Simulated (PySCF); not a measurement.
Input for PySCF:
```python
from pyscf import gto, scf, dft

mol = gto.Mole()
mol.atom = '''
    F    -0.000000   -0.000000   -0.093252
    H     0.000000    0.000000    0.839265
'''
mol.basis = 'cc-pvtz'
mol.charge = 0
mol.spin = 0
mol.verbose = 4
mol.build()

mf = dft.RKS(mol)
mf.xc = 'wb97m_v'
mf.kernel()
mf.analyze()
```

Problem. What does this run give for the HOMO energy, total energy, number of basis functions, dipole moment, nuclear repulsion energy, HOMO-LUMO gap?

Solution. 
```
Property                         Result
-------------------------  ------------
HOMO energy                   -13.97 eV
total energy               -100.4508 Eh
number of basis functions            44
dipole moment                    1.83 D
nuclear repulsion energy      5.1072 Eh
HOMO-LUMO gap                  16.52 eV
```
